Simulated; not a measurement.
`BBO` + `OCS` → `BSCO` + `BO`  (cleavage of the B–B bond)

Program: an electronic-structure code. Geometries: PBE0-D4/def2-TZVP. ΔE: electronic, gas phase. CCSD(T)/CBS is the MP2 limit (def2-TZVPP, def2-QZVPP) plus CCSD(T) − MP2 in def2-TZVPP, frozen cores. This one scheme is used for every species. DFT in def2-TZVPP. Each species was taken in one conformer, which may not be the lowest.

Problem. Is it downhill or uphill in electronic energy at CCSD(T)/CBS, and by how much? (An estimate is asked.)

Solution. Computed: Downhill: ΔE = -33.1 kcal/mol.

Problem. What do these levels give: BLYP-D4, ωB97M-V, revPBE, BLYP, RPA@PBE/def2-TZVPP, CCSD/def2-SVP? (Best estimate.)

Solution. The calculation gave: BLYP-D4 -33.8, ωB97M-V -33.0, revPBE -32.8, BLYP -32.8, RPA@PBE/def2-TZVPP -33.2, CCSD/def2-SVP -33.9 kcal/mol.

Largest T1 diagnostic among the species: 0.014.

Leaving LDA and LC-ωPBE aside and taking each functional with its dispersion term where it has one, the values, not all of them listed here, spread over 2.5 kcal/mol, from r2SCAN-D4 to ωB97X-V. LDA lies −1.6 kcal/mol from PBE without D4. At CCSD(T), def2-SVP lies −2.1 kcal/mol from the extrapolated value and def2-TZVPP −0.3 kcal/mol. The D4 term adds −0.8 kcal/mol with B3LYP and −0.4 kcal/mol with PBE0; it sums over pairs of atoms, weighted by their polarisabilities, and B3LYP, whose exchange is more repulsive, gets the larger term.

B3LYP here is the variant with VWN-RPA as its local correlation; programs differ in this.

Wall-clock times of runs on species here (5 to 9 atoms): CCSD(T)/def2-SVP single point (4 runs), 0.3 to 2.8 s each; r2SCAN-D4/def2-TZVPP single point (4 runs), 1.5 to 5.5 s each; MP2/def2-QZVPP single point (3 runs), 6.5 to 21 s each; CCSD(T)/def2-QZVPP single point, 37 s. They ran on 2 threads of various Arm Neoverse and Intel Xeon processors (where recorded). Some hosts were shared, so the times are rough. The program was a development build.
